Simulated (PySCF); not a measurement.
**[Gd(C4H4)(OH)2]− at several levels of theory**

Computed with PySCF 2.14.0 (density fitting, no spin-orbit coupling) at the geometry relaxed with r2SCAN:

```xyz
13
[Gd(C4H4)(OH)2]− (singlet in the valence; each metal's 4f electrons, 7 of them, lie in its core potential, out of spins and levels)
Gd   -0.2227    0.0404   -0.3599
C     0.9406    0.5522    2.0379
C    -0.5007    0.8597    1.9693
C    -0.7682   -0.6279    1.9697
C     0.6897   -0.8419    2.0381
H     1.8476    1.1547    1.8706
H    -1.0706    1.6360    2.4979
H    -1.5732   -1.1568    2.4981
H     1.3297   -1.7231    1.8714
O     1.6321   -0.2910   -1.4290
H     2.5675   -0.4616   -1.2885
O    -1.9018    0.3333   -1.6589
H    -2.7145    0.4771   -2.1452
```

| level | basis | state | HOMO (eV) | gap (eV) | charge on Gd1 (e) | population of f-type functions on Gd1 (polarisation alone where 4f lies in the core) | dipole about the centre of mass (D) | largest force component (eV/Å) |
| --- | --- | --- | --- | --- | --- | --- | --- | --- |
| r2SCAN | Gd lcecp-1-SVP with ECP53, C def2-SVP, H def2-SVP, O def2-SVP | singlet | 0.72 | 2.13 | 0.65 | 0.06 | 3.54 | 0.04 |
| r2SCAN | Gd lcecp-1-TZVP with ECP53, C def2-TZVP, H def2-TZVP, O def2-TZVP | singlet | 0.58 | 2.18 | 1.29 | 0.07 | 3.57 | 0.29 |

In the lcecp rows the 4f levels are missing from HOMO and gap, and the state counts the valence alone.

Charges are Mulliken's, which hang on the basis. The relaxation used the grid (50, 194), these runs (75, 302) or, all-electron (x2c bases, spin-free X2C Hamiltonian), (99, 590).

(1) Order these levels, in the first row's basis, by the HOMO–LUMO gap they give here, smallest first.
A. PBE0
B. B3LYP
C. PBE
D. TPSS

(2) And their other results?

No frequency check is given that shows the relaxed geometry to be a minimum. An lcecp potential fixes the number of 4f electrons, so in runs with it no electron can move into or out of that shell.

The highest filled level of some runs lies above zero, as often for anions with such functionals and bases.

## Answers

(1) C (1.67 eV), D (1.90 eV), B (2.78 eV), A (3.28 eV).

(2) 
| level | state | HOMO (eV) | gap (eV) | charge on Gd1 (e) | population of f-type functions on Gd1 (polarisation alone where 4f lies in the core) | dipole about the centre of mass (D) | largest force component (eV/Å) |
| --- | --- | --- | --- | --- | --- | --- | --- |
| PBE | singlet | 0.86 | 1.67 | 0.42 | 0.06 | 3.35 | 0.43 |
| TPSS | singlet | 0.89 | 1.90 | 0.55 | 0.06 | 3.46 | 0.39 |
| B3LYP | singlet | 0.13 | 2.78 | 0.56 | 0.06 | 3.38 | 0.15 |
| PBE0 | singlet | -0.11 | 3.28 | 0.68 | 0.07 | 3.44 | 0.23 |

Time and hardware: 6 timed runs behind this (inputs of 13 atoms) took 22 s to 2.9 min of wall time each (median 28 s), on 4 threads of AMD EPYC (Zen 3). The hosts were shared with other jobs, which can slow a run.
